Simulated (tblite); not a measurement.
A structure optimised at GFN2-xTB (Å):
```
atom  x, y, z in Å
C1    -2.062   -0.858   -0.109
O2    -1.189    0.152    0.324
Si3    0.282    0.549   -0.209
P4     0.832    2.083    1.314
C5     1.532   -0.900   -0.032
Cl6    1.103   -2.237   -1.135
H7    -1.543   -1.814   -0.188
H8    -2.481   -0.603   -1.084
H9    -2.866   -0.937    0.622
H10    0.279    0.907   -1.635
H11    0.064    3.091    0.764
H12    1.971    2.495    0.648
H13    1.525   -1.317    0.974
H14    2.552   -0.613   -0.276
```

Neutral, closed shell.

Problem. Which heavy atoms are bonded, and with what formal order?

Solution. C1–O2 1.40 Å (single); O2–Si3 1.61 Å (single); Si3–P4 2.23 Å (single); Si3–C5 1.92 Å (single); C5–Cl6 1.79 Å (single). Bonds to hydrogen (Å): C1–H7 1.09; C1–H8 1.09; C1–H9 1.09; Si3–H10 1.47; P4–H11 1.38; P4–H12 1.38; C5–H13 1.09; C5–H14 1.09.

Problem. Write the SMILES.

Solution. `CO[Si@@H](P)CCl`, C2H8ClOPSi. Among its features: C–Cl bond, Si–H bond and C–Si bond.

Problem. Name the point group.

Solution. C1 (no symmetry element, even within 0.4 Å).

Problem. Describe the place of each heavy atom.

Solution. C1: methoxy carbon; O2: silyl ether oxygen; Si3: oxygen-bound silicon; P4: three-coordinate phosphorus; C5: sp3 C–Cl carbon; Cl6: alkyl chlorine.

Problem. What is the arrangement about C1?

Solution. It has 4 neighbours (O2, H7, H8, H9) and is tetrahedral (angles from 107.7° to 110.9°).

Problem. What is the arrangement about Si3?

Solution. It has 4 neighbours (O2, P4, C5, H10) and is distorted tetrahedral (angles from 99.7° to 119.7°).

The numbers are calculated, not measured.

The GFN2-xTB geometry optimisation behind this (14 atoms in its input) needed 0.68 s on one thread of Arm Neoverse V1, with a peak memory of 0.18 GiB. The host was shared, so the time is rough.
